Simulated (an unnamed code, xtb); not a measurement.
Two structures of C3H8AlNSi

Structure a: a singlet given by its coordinates. Structure b: `N#C[CH2][AlH][CH2][SiH3]`, a singlet. Both are isolated molecules in the gas phase, relaxed with PBE0-D3(BJ)/def2-SVP; the shapes shown needn't be the lowest conformers.

a (Å):

```
atom    x (Å)    y (Å)    z (Å)
   C   1.6515   1.5129   0.0137
   C   0.0991  -1.4869  -0.0780
   C   0.7488  -1.8934   1.1378
  Al   0.0684   0.4565   0.4118
   N   1.3071  -2.0786   2.1435
  Si   1.0524  -1.9143  -1.6519
   H   1.7456   1.6952  -1.0711
   H   2.5633   0.9752   0.3231
   H   1.6454   2.4926   0.5158
   H  -1.2548   0.9720   1.1163
   H  -0.9259  -1.8912  -0.1205
   H   0.3255  -1.2956  -2.8027
   H   2.4268  -1.3396  -1.5738
   H   1.1426  -3.3889  -1.8674
```

Close contacts (Å): C1–Al4 1.94, C2–C3 1.44, C2–Al4 2.00, C2–Si6 1.89, C3–Al4 2.55, C3–N5 1.17, C1–H7 1.10, C1–H8 1.10, C1–H9 1.10, C2–H11 1.10, Al4–H10 1.59, Si6–H12 1.50, Si6–H13 1.49, Si6–H14 1.49.

b (Å):

```yaml
atoms:
  - { symbol: C, position_ang: [-2.2951, -1.3406, -2.9247] }
  - { symbol: C, position_ang: [-1.5212, -0.1481, -3.1705] }
  - { symbol: C, position_ang: [0.6630, -1.8822, -1.3139] }
  - { symbol: Al, position_ang: [0.3275, -0.3489, -2.4526] }
  - { symbol: N, position_ang: [-2.8465, -2.3353, -2.6944] }
  - { symbol: Si, position_ang: [0.0304, -1.6500, 0.4420] }
  - { symbol: H, position_ang: [-1.4906, 0.0765, -4.2502] }
  - { symbol: H, position_ang: [-1.9994, 0.7212, -2.6852] }
  - { symbol: H, position_ang: [1.3814, 0.7799, -2.8193] }
  - { symbol: H, position_ang: [1.7336, -2.1433, -1.2703] }
  - { symbol: H, position_ang: [0.1068, -2.7394, -1.7367] }
  - { symbol: H, position_ang: [0.8325, -0.5928, 1.1377] }
  - { symbol: H, position_ang: [0.1136, -2.9055, 1.2485] }
  - { symbol: H, position_ang: [-1.3940, -1.1904, 0.4223] }
```

Problem. Estimate E(b) − E(a) at the level CCSD(T)/def2-SVP + ΔMP2/def2-TZVPP.

Solution. Too close to call at this level: CCSD(T)/def2-SVP + ΔMP2/def2-TZVPP gives E(b) − E(a) = −2.41 kJ/mol.

How the difference moves with the method:

```json
{"level": "PBE0-D3(BJ)/def2-SVP", "geometry": "PBE0-D3(BJ)/def2-SVP", "E(b) − E(a) (kJ/mol)": "−2.20", "departure from the last row (kJ/mol)": "+0.21", "job, with rough time for the two": "optimisation, 9.1 min"}
{"level": "HF/def2-SVP", "geometry": "PBE0-D3(BJ)/def2-SVP", "E(b) − E(a) (kJ/mol)": "−9.28", "departure from the last row (kJ/mol)": "−6.87", "job, with rough time for the two": "part of the CCSD(T) run"}
{"level": "MP2/def2-SVP", "geometry": "PBE0-D3(BJ)/def2-SVP", "E(b) − E(a) (kJ/mol)": "−0.61", "departure from the last row (kJ/mol)": "+1.81", "job, with rough time for the two": "part of the CCSD(T) run"}
{"level": "CCSD(T)/def2-SVP", "geometry": "PBE0-D3(BJ)/def2-SVP", "E(b) − E(a) (kJ/mol)": "−2.58", "departure from the last row (kJ/mol)": "−0.16", "job, with rough time for the two": "single point"}
{"level": "CCSD(T)/def2-SVP + ΔMP2/def2-TZVPP", "geometry": "PBE0-D3(BJ)/def2-SVP", "E(b) − E(a) (kJ/mol)": "−2.41", "departure from the last row (kJ/mol)": "", "job, with rough time for the two": "single point, 3 min"}
```

The largest departure from CCSD(T)/def2-SVP + ΔMP2/def2-TZVPP is that of HF/def2-SVP, 6.87 kJ/mol. Levels run at GFN2-xTB geometries aren't shown. The last row adds to CCSD(T) the change of the MP2 difference between the two basis sets, here +0.16 kJ/mol.

With thermal terms from frequencies at re-optimised GFN2-xTB minima (ideal gas, soft modes damped towards free rotors, one conformer each, 298.15 K, 1 atm): the zero-point term adds +0.71 kJ/mol; ΔH is −2.71 and ΔG −0.29 kJ/mol.

The correlated steps freeze 14 core orbitals. Run with the unnamed code, xtb 6.7.1; the last row on 2 threads of Intel(R) Xeon(R) Processor @ 2.50GHz (Skylake/Cascade Lake) on a shared host.

Wall-clock times with 14 atoms in the input: unnamed code (10 runs), 2 s to 5.1 min each. They ran on 2 threads of Intel Xeon at 2.5 GHz (Skylake/Cascade Lake). The machines were shared with other jobs. The unnamed code was a development build.
